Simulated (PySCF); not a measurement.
**Ionisation energy of Pa²⁺ by level of theory**

Pa²⁺ [Rn] 5f2 6d1 (high-spin determinant) → Pa³⁺ [Rn] 5f2 (high-spin determinant), as a difference of total energies. Computed with PySCF 2.14 in cc-pVDZ-X2C (9s8p6d4f1g, 100 functions), with scalar relativity by spin-free X2C-1e. Correlated levels: valence: [Xe] 4f14 5d10 frozen; valence and next inner shell: [Kr] 4d10 4f14 frozen. The calculations carry no spin-orbit coupling.

| method | ionisation energy (eV) |
| --- | --- |
| UHF | 17.549 |
| LDA | 18.520 |
| PBE | 18.484 |
| PBE0 | 18.423 |
| MP2 (valence) | 18.076 |
| SCS-MP2 (valence) | 17.945 |
| MP2 (valence and next inner shell) | 18.117 |
| SCS-MP2 (valence and next inner shell) | 17.981 |

**Question.** How much does correlation contribute at MP2 (valence and next inner shell)?

**Answer.** 18.117 − (17.549) = 0.568 eV, measured against UHF.

A first-order spin-orbit estimate (lowest level to lowest level, LS coupling) adds 0.239 eV.

The ground level that NIST lists for one species does not belong to the high-spin term computed here, so part of any gap is the choice of state.

Errors of the correlated levels include the incompleteness of this basis and the frozen core.

One determinant can mix LS terms or lose the atom's symmetry, so its energy needn't be that of a pure term.

For comparison: 18.6 ± 0.4 eV (semi-empirical (NIST evaluation); NIST Atomic Spectra Database, ionization energies).
